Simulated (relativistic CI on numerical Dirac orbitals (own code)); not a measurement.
**Level scheme of Th III**

These numbers are calculated, not measured: Dirac-Coulomb-Breit CI, orbitals from a KLI potential per configuration, model QED (radiative potential, 1s self-energy scaled to tabulated hydrogen-like ionisation energies), valence Slater integrals scaled by 0.75 (own radial code, finite nucleus).

Configurations in the expansion (outside the closed core [Rn]): 5f2.

The lowest level is 5f2 3H_4, with 92 % of that term; Hund's rules for 5f2 give 3H with J = 4, in agreement.

| No. | Configuration | Term | J | E (cm⁻¹) | % | Next component (%) | Landé g |
| --- | --- | --- | --- | --- | --- | --- | --- |
| 1 | 5f2 | 3H | 4 | 0.0 | 92 | 8 1G | 0.817 |
| 2 | 5f2 | 3H | 5 | 2644.1 | 100 |  | 1.033 |
| 3 | 5f2 | 3F | 2 | 3210.1 | 94 | 6 1D | 0.688 |
| 4 | 5f2 | 1G | 4 | 4908.9 | 52 | 42 3F | 1.091 |
| 5 | 5f2 | 3F | 3 | 5030.9 | 100 |  | 1.083 |
| 6 | 5f2 | 3H | 6 | 5179.5 | 98 | 2 1I | 1.164 |
| 7 | 5f2 | 3F | 4 | 8195.3 | 58 | 40 1G | 1.141 |
| 8 | 5f2 | 1D | 2 | 11178.8 | 74 | 20 3P | 1.082 |
| 9 | 5f2 | 3P | 0 | 12897.9 | 97 | 3 1S |  |
| 10 | 5f2 | 1I | 6 | 13387.2 | 98 | 2 3H | 1.002 |
| 11 | 5f2 | 3P | 1 | 13757.6 | 100 |  | 1.501 |
| 12 | 5f2 | 3P | 2 | 15477.0 | 80 | 20 1D | 1.396 |
| 13 | 5f2 | 1S | 0 | 28488.6 | 97 | 3 3P |  |

Energies count from the lowest computed level.

The mean weight of the leading LS term, summed over parents, in these 13 levels is 88 %, and that of the leading jj configuration (from the same eigenvectors) 85 %.

One configuration and one scale for all Slater integrals: terms of lower spin can come out thousands of cm⁻¹ low, and their order can be wrong.

Landé's interval rule says that E(J) − E(J−1) = AJ with one A. For the ground term the intervals give A = 528.8, 422.6 cm⁻¹ for J = 5, 6; the multiplet is regular.

LS names give the leading component of a level, which can be under half, so a name can repeat, a term be missing and a line seem to break the LS rules.

Timing: the calculation behind this needed 0.31 s (wall time) on one thread (processor not recorded).
